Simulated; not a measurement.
Results of a calculation; reference values are marked as such.
All-electron atom: Yb+ in [Xe] 4f14 7s1 (not the ground configuration).

Level of theory: scalar-relativistic Kohn-Sham, r2SCAN, spin-polarised, spherical densities, finite nucleus; open shells are filled with parallel spins first (spin-orbit coupling, left out, can overturn this in heavy ions); meta-GGA in the generalised Kohn-Sham scheme; Fermi nuclear charge, rms radius 5.3108 fm (a radial shooting solver on a logarithmic mesh with Libxc functionals).

Energy parts (eV):
part                      energy
total                 -382568.50
kinetic                416831.32
electron-nucleus      -940997.57
Hartree                149572.39
exchange-correlation    -7974.64

Orbitals (lengths in bohr, moments of r in powers of bohr):
1s up: occ. 1; eigenvalue (eV) -61322.89; <1/r> 80.62
1s down: occ. 1; eigenvalue (eV) -61322.89; <1/r> 80.62
2s up: occ. 1; eigenvalue (eV) -10422.17; <1/r> 18.81
2s down: occ. 1; eigenvalue (eV) -10422.17; <1/r> 18.81
2p up: occ. 3; eigenvalue (eV) -9183.895; <1/r> 17.26
2p down: occ. 3; eigenvalue (eV) -9183.894; <1/r> 17.26
3s down: occ. 1; eigenvalue (eV) -2365.952; <1/r> 6.962
3s up: occ. 1; eigenvalue (eV) -2365.950; <1/r> 6.962
3p down: occ. 3; eigenvalue (eV) -1990.819; <1/r> 6.474
3p up: occ. 3; eigenvalue (eV) -1990.817; <1/r> 6.474
3d down: occ. 5; eigenvalue (eV) -1533.561; <1/r> 6.122
3d up: occ. 5; eigenvalue (eV) -1533.560; <1/r> 6.122
4s down: occ. 1; eigenvalue (eV) -478.5386; <1/r> 2.929
4s up: occ. 1; eigenvalue (eV) -478.5370; <1/r> 2.929
4p down: occ. 3; eigenvalue (eV) -354.8857; <1/r> 2.674
4p up: occ. 3; eigenvalue (eV) -354.8848; <1/r> 2.674
4d up: occ. 5; eigenvalue (eV) -191.3424; <1/r> 2.363
4d down: occ. 5; eigenvalue (eV) -191.3412; <1/r> 2.363
5s up: occ. 1; eigenvalue (eV) -66.9177; <1/r> 1.092
5s down: occ. 1; eigenvalue (eV) -66.9115; <1/r> 1.092
5p up: occ. 3; eigenvalue (eV) -38.7949; <1/r> 0.9044
5p down: occ. 3; eigenvalue (eV) -38.7721; <1/r> 0.9052
4f up: occ. 7; eigenvalue (eV) -13.1725; <1/r> 1.736
4f down: occ. 7; eigenvalue (eV) -13.1575; <1/r> 1.737
7s up: occ. 1; eigenvalue (eV) -4.5274; <1/r> 0.1726

The highest occupied level is 7s up at -4.527 eV. The electron density at the nucleus is 1.085e+06 e/bohr^3 (large components only).

The calculation behind this needed 0.5 s of wall time on one thread (processor not recorded).
